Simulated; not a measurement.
C10H5O4Rh⁻, that is RhPh(CO)4 with one electron more. Total charge -1; doublet. Geometry r2SCAN-D4/def2-SVP, that of the neutral singlet; atoms count from 1.

```csv
atom,x (Å),y (Å),z (Å)
Rh1,0.589,1.323,1.228
C2,-0.058,-0.154,-0.160
C3,0.054,-1.520,0.154
C4,-0.394,-2.501,-0.739
C5,-0.976,-2.138,-1.956
C6,-1.115,-0.783,-2.266
C7,-0.667,0.200,-1.376
H8,0.484,-1.839,1.107
H9,-0.289,-3.556,-0.471
H10,-1.327,-2.904,-2.652
H11,-1.581,-0.479,-3.209
H12,-0.812,1.250,-1.644
C13,1.030,2.632,2.598
O14,1.261,3.392,3.421
C15,0.939,2.518,-0.271
O16,1.177,3.194,-1.165
C17,2.122,0.174,1.580
O18,3.032,-0.507,1.730
C19,-1.200,0.972,1.878
O20,-2.270,0.726,2.213
```

In the def2 sets Rh takes a core potential; there is no spin–orbit coupling. The highest occupied level of the charge -1 doublet lies above zero (up to 1.81 eV). By energy differences it is unbound by 0.31 eV (vertical, against the charge 0 singlet, at PBE0-D4/def2-TZVP) and held by the finite basis.

**Question.** Estimate the Mulliken populations from the PBE0/def2-TZVP orbitals of the program.

**Answer.** 
```tsv
atom	charge (e)	spin (α − β)	d electrons
Rh1	-0.05	0.02	7.50
C2	0.29	0.15	–
C3	-0.22	-0.02	–
C4	-0.12	0.02	–
C5	-0.13	0.01	–
C6	-0.12	0.01	–
C7	-0.26	-0.01	–
H8	0.11	0.00	–
H9	0.07	0.01	–
H10	0.07	0.00	–
H11	0.07	0.01	–
H12	0.11	0.00	–
C13	0.03	0.02	–
O14	-0.12	0.01	–
C15	-0.09	0.21	–
O16	-0.15	0.07	–
C17	-0.08	0.18	–
O18	-0.15	0.06	–
C19	-0.07	0.20	–
O20	-0.17	0.06	–
```
Mulliken values depend strongly on the basis.

**Question.** Where does the spin sit?

**Answer.** Summed by element: Rh 0.02, C 0.77, H 0.01, O 0.20, of 1 unpaired in all. Largest on single atoms: C15 0.21, C19 0.20, C17 0.18.

**Question.** And the Mayer bond orders between heavy atoms (over 0.3)?

**Answer.** Rh1–C2 0.70 (2.13 Å); Rh1–C13 0.88 (1.95 Å); Rh1–C15 1.06 (1.95 Å); Rh1–C17 1.05 (1.95 Å); Rh1–C19 1.14 (1.94 Å); C2–C3 1.39 (1.41 Å); C2–C7 1.39 (1.40 Å); C3–C4 1.43 (1.40 Å); C4–C5 1.39 (1.40 Å); C5–C6 1.40 (1.40 Å); C6–C7 1.44 (1.40 Å); C13–O14 2.23 (1.14 Å); C15–O16 2.13 (1.15 Å); C17–O18 2.14 (1.15 Å); C19–O20 2.14 (1.15 Å).
